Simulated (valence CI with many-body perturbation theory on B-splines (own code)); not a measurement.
# Pa84+: what the settings do

Calculated by valence CI with perturbative core correlation (CI+MBPT): five valence electrons over a frozen Dirac-Fock core [He], radial functions for each j: 6 s, 6 p, 5 d, 3 f, 1 g, with the one-electron correlation potential Σ1 (screened to all orders), the two-electron term Σ2, the three-electron term Σ3, Breit, model QED; selected single and double excitations, second order for the rest, scaled by the run's own slope (own B-spline code, finite nucleus).

No measured spectrum was set against this ion. As an estimate, large intervals hold to a few tenths of a per cent, small ones and those within an open d or f shell to about a per cent. Among the levels kept, up to 1900 cm⁻¹ of a level comes from second order outside the variational space, and about a tenth of that is noise between levels of different J, which matters for small intervals.

The reference run has the lowest level (2s^2 2p1/2^2 2p3/2) J=3/2 and an ionisation energy of 25969.8 eV. Its largest variational space holds 10000 state functions.

Levels are named by their leading jj configuration (3d3/2^4 stands for four electrons in 3d with j = 3/2), which in mixed levels can hold well under half, so a name can repeat and another be missing. Letters in brackets count levels of one name in rising energy.

Changed runs:
A. factor on the speed of light 1 → 100; QED terms on → off
B. QED terms on → off
C. averaging of valence orbitals over low configurations on → off
D. cutoff of virtual states (hartree) 16562 → 440.06 (bad on purpose)

Excitation energies of the reference run in × 10³ cm⁻¹, and shifts in cm⁻¹:

| Level | Reference | B | C | D |
| --- | --- | --- | --- | --- |
| (2s^2 2p1/2 2p3/2^2) J=3/2 | 30130 | -19819 | -9.1 | -13115 |
| (2s^2 2p1/2 2p3/2^2) J=5/2 | 30301 | -19863 | -36 | -13294 |
| (2s^2 2p1/2 2p3/2^2) J=1/2 | 30918 | -19499 | +29 | -11702 |
| (2s 2p1/2^2 2p3/2^2) J=5/2 | 34082 | +287453 | +237 | -7249 |
| (2s 2p1/2^2 2p3/2^2) J=1/2 | 35243 | +288082 | +294 | -4900 |
| (2s 2p1/2^2 2p3/2^2) J=3/2 | 35254 | +288376 | +246 | -5853 |
| (2s^2 2p3/2^3) J=3/2 | 61159 | -36411 | +9.2 | -23269 |
| (2s 2p1/2 2p3/2^3) J=3/2 [a] | 64547 | +268869 | +228 | -18215 |
| (2s 2p1/2 2p3/2^3) J=5/2 | 64899 | +268816 | +221 | -18806 |
| (2s 2p1/2 2p3/2^3) J=1/2 | 65688 | +269574 | +248 | -17801 |
| (2s 2p1/2 2p3/2^3) J=3/2 [b] | 65720 | +269573 | +225 | -17518 |
| (2p1/2^2 2p3/2^3) J=3/2 | 70079 | +573846 | +419 | -9891 |
| Ionisation energy (eV) | 25969.8 | +6.6 | -0.0027 | -2.5 |

Run A ends with another lowest level, (2s^2 2p1/2 2p3/2^2) J=3/2, and an ionisation energy of 25509.6 eV.

Timing: 4 timed runs behind this needed 7.5 to 17 s of wall time each, on one thread of Intel Xeon 6975P-C (Granite Rapids). The hosts were shared with other jobs, which can slow a run.
